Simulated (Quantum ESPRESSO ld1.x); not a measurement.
Cf33+, 65 electrons, occupied as [Kr] 4d10 4f14 5s2 5p3. Calculated with ld1.x of Quantum ESPRESSO 7.5: Dirac Kohn-Sham, BLYP, spin-unpolarised, spherical densities, point nucleus; open shells are shared between the two j in proportion to 2j + 1.

Unscreened Slater integrals over Kohn-Sham orbitals (eV). Large and small components are both included.

| integral | value |
|---|---|
| F0(5p3/2,5p3/2) | 39.755 |
| F2(5p3/2,5p3/2) | 21.296 |
| F0(5p3/2,5p1/2) | 41.487 |
| G2(5p3/2,5p1/2) | 20.632 |
| F0(5p3/2,5s1/2) | 41.787 |
| G1(5p3/2,5s1/2) | 26.481 |
| F0(5p3/2,4f7/2) | 48.638 |
| F2(5p3/2,4f7/2) | 15.987 |
| G2(5p3/2,4f7/2) | 4.6628 |
| G4(5p3/2,4f7/2) | 4.4584 |
| F0(5p3/2,4f5/2) | 48.782 |
| F2(5p3/2,4f5/2) | 15.810 |
| G2(5p3/2,4f5/2) | 4.5692 |
| G4(5p3/2,4f5/2) | 4.3710 |
| F0(5p1/2,5p1/2) | 43.642 |
| F0(5p1/2,5s1/2) | 44.007 |
| G1(5p1/2,5s1/2) | 30.285 |
| F0(5p1/2,4f7/2) | 52.410 |
| G4(5p1/2,4f7/2) | 5.7040 |
| F0(5p1/2,4f5/2) | 52.580 |
| G2(5p1/2,4f5/2) | 6.0831 |
| F0(5s1/2,5s1/2) | 44.390 |
| F0(5s1/2,4f7/2) | 53.059 |
| G3(5s1/2,4f7/2) | 6.2154 |
| F0(5s1/2,4f5/2) | 53.230 |
| G3(5s1/2,4f5/2) | 6.0652 |
| F0(4f7/2,4f7/2) | 80.001 |
| F2(4f7/2,4f7/2) | 41.977 |
| F4(4f7/2,4f7/2) | 27.286 |
| F6(4f7/2,4f7/2) | 19.927 |
| F0(4f7/2,4f5/2) | 80.621 |
| F2(4f7/2,4f5/2) | 42.218 |
| F4(4f7/2,4f5/2) | 27.423 |
| G2(4f7/2,4f5/2) | 41.732 |
| G4(4f7/2,4f5/2) | 27.122 |
| G6(4f7/2,4f5/2) | 19.806 |
| F0(4f5/2,4f5/2) | 81.259 |
| F2(4f5/2,4f5/2) | 42.483 |
| F4(4f5/2,4f5/2) | 27.580 |

Time and hardware: the run behind this took 0.78 s of wall time on one thread (processor not recorded).
